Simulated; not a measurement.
Valence configurations of neutral actinium (all share [Rn]). All-electron calculation, Dirac Kohn-Sham, PBE, spin-unpolarised, spherical densities, finite nucleus; open shells fill j = l - 1/2 first; Fermi nuclear charge, rms radius 5.6697 fm. Program: a radial shooting solver on a logarithmic mesh with Libxc functionals. Energies are relative to 6d1 7s2; eigenvalues in eV.

valence              E (eV)  e(5f5/2)  e(6d3/2)  e(7p1/2)  e(7s1/2)
6d1 7s2               0.000         -    -2.410         -    -3.893
7s2 7p1               1.171         -         -    -2.229    -4.842
6d1 7s1 7p1           2.404         -    -3.112    -1.990    -4.437
6d0.5 7s1 7p1.5       3.038         -    -3.726    -2.309    -4.878
5f0.5 6d0.5 7s1 7p1   3.651    -0.126    -2.860    -1.964    -4.327
7s1 7p2               3.823         -         -    -2.619    -5.310
5f2 6d1               8.925    -0.335    -3.581         -         -

NIST lists [Rn] 6d1 7s2 as the ground configuration; this level of theory agrees among the configurations tried. The energies are those of spherical spin-averaged densities, not of single terms. No valid solution was reached for [Rn] 5f1 7s2; [Rn] 5f0.5 6d0.5 7s2; [Rn] 5f1 6d0.5 7s0.5 7p1.

Timing: 10 timed runs behind this (3 unconverged or failed) lasted 0.24 to 2.5 s of wall time each (median 0.28 s), on one thread (processor not recorded).
